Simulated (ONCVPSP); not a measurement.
# Cutoff test, germanium, ONCV

germanium, optimised norm-conserving Vanderbilt (ONCV), made with ONCVPSP 4.0.1 (PBE, scalar-relativistic). Core [Ar] 3d10, reference 4s2 4p2. Waves: 4s: rc 1.95 bohr, ncon 4, nbas 8, qcut 4 1/bohr, local; 4p: rc 1.95 bohr, ncon 4, nbas 7, qcut 4.4 1/bohr, 1 projector. Local part: the s channel. Core correction: Teter function, fcfact 5.5, rcfact 1.15.

Q: For each optimised wave give the share of its norm inside rc, the residual kinetic energy above qcut (Ha) and the cutoffs (Ha) for errors of 10, 1, 0.1 and 0.01 mHa per electron.

A:

```json
{"wave": "4s", "norm inside rc": "0.476", "residual KE": "5.7e-04", "10 mHa": "5.0", "1 mHa": "7.5", "0.1 mHa": "26.4", "0.01 mHa": "45.7"}
{"wave": "4p", "norm inside rc": "0.232", "residual KE": "1.3e-04", "10 mHa": "1.9", "1 mHa": "6.7", "0.1 mHa": "10.1", "0.01 mHa": "31.7"}
```

The occupied waves need 7.5 Ha and 26 Ha for 1 and 0.1 mHa.

Cost: the ONCVPSP run behind this took 2.4 s (wall time) on one thread (processor not recorded).
